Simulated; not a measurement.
Relaxed structures of CH3F2Si (charge +1), closed shell (PBE0-D4/def2-TZVP; forces vanish, vibrations not checked; lower isomers may exist, and structures with a doubtful reference or unclear bonds are left out; Å). Basis: def2-TZVPP; cores frozen in the correlated methods.

(1) Rank them by CCSD(T) energy, lowest first, and give each one's height above the lowest. Links in brackets join atoms within 1.22 times the sum of their covalent radii (1.1 for two metals). (Judge from chemistry; the value comes from the calculation.)
A.
CH₃F₂Si ([F][C]([F])[SiH3]), total charge +1
```
7
angstrom
C 0.3793 -0.8599 0.2444
Si -0.3772 0.9034 -0.2356
F 1.3343 -1.0327 1.0308
F -0.0612 -1.9322 -0.2235
H -0.1369 0.8670 -1.6928
H 0.4328 1.8336 0.5649
H -1.7772 0.6804 0.1783
```
B.
CH₃F₂Si ([CH2][Si]([F])[FH]), total charge +1
```
7
angstrom
C -0.5281 0.6195 -0.2708
Si 0.5163 -0.7125 -0.1620
F 1.6296 -1.2682 0.7717
F -0.4770 -2.2861 -0.1834
H -0.0555 1.6006 -0.3069
H -0.2777 -3.0385 0.3576
H -1.4271 0.4969 -0.8726
```
C.
CH₃F₂Si ([CH3][Si]([F])[F]), total charge +1
```
7
angstrom
C -0.3222 0.7673 -0.2029
Si 0.3687 -0.8339 0.2376
F 1.5359 -1.0165 1.2166
F -0.1648 -2.1511 -0.3416
H -0.2284 0.9018 -1.2875
H 0.2009 1.5633 0.3311
H -1.3901 0.7690 0.0466
```

The T1 diagnostic stays at or below 0.018. The restricted Hartree–Fock reference is unstable towards an unrestricted one at one or more of these structures.

## Answers

(1) Computed: C (0.00 kcal/mol), B (84.08 kcal/mol), A (114.12 kcal/mol). Heights count from the lowest.

For scale, one of the runs: CCSD(T)/def2-TZVPP, 177 basis functions, launched by `dft run in.yaml --threads 2 --pin off --events-out ev --progress --plain --max-ram 4352MiB`. Hardware: 2 CPU threads of an Intel Xeon Platinum 8259CL, shared host. Wall time 43 s; peak host memory 1.7 GiB.
